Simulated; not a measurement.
The gradient vanishes at this geometry of ZrH3.

```xyz
4

Zr     0.0000     0.0000     0.0000
H     -0.9317     0.0000     1.6138
H     -0.9317     0.0000    -1.6138
H      1.8635     0.0000     0.0000
```
Charge 0, spin multiplicity 2.

Question: Is this stationary point a minimum or a saddle point for PBE/def2-TZVP with def2 ECPs, unrestricted? Give the evidence from the Hessian.

Answer: First-order saddle, 240i cm⁻¹. Modes (cm⁻¹): 240i, 710, 710, 1611, 1611, 1635. The lowest imaginary mode moves mainly H2, H3, H4. Stepping along it and relaxing lowers the energy by 0.52 kcal/mol: the bonds are kept, in a shape that is pyramidal, angles summing to 347° (that point against this one: another conformation or arrangement), and the point group is then C3v (minimum). At the final point <S²> = 0.75. Spin–orbit coupling is left out, which matters for heavy atoms. The multiplicity was held at 2; other spin states were not compared, and one may lie lower.
